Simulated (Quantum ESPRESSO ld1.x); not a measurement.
All-electron atom: Es3.5+ in [Rn] 5f7.5 6d2 (fractional occupations, a model configuration). Method: Dirac Kohn-Sham, LDA (Slater exchange, Perdew-Zunger correlation), spin-unpolarised, spherical densities, point nucleus; open shells are shared between the two j in proportion to 2j + 1; computed with ld1.x of Quantum ESPRESSO 7.5.

X-ray form factor f0, the Fourier transform of the density (f0(0) = 95.5):

| sin(theta)/lambda (1/angstrom) | f0 (electrons) |
|---|---|
| 0.05 | 94.568 |
| 0.1 | 91.961 |
| 0.15 | 88.147 |
| 0.2 | 83.681 |
| 0.25 | 79.032 |
| 0.3 | 74.514 |
| 0.4 | 66.430 |
| 0.5 | 59.748 |
| 0.6 | 54.204 |
| 0.8 | 45.449 |
| 1 | 38.832 |
| 1.25 | 32.517 |
| 1.5 | 27.501 |
| 2 | 20.045 |

Time and hardware: the calculation behind this took 1.3 s of wall time on one thread (processor not recorded).
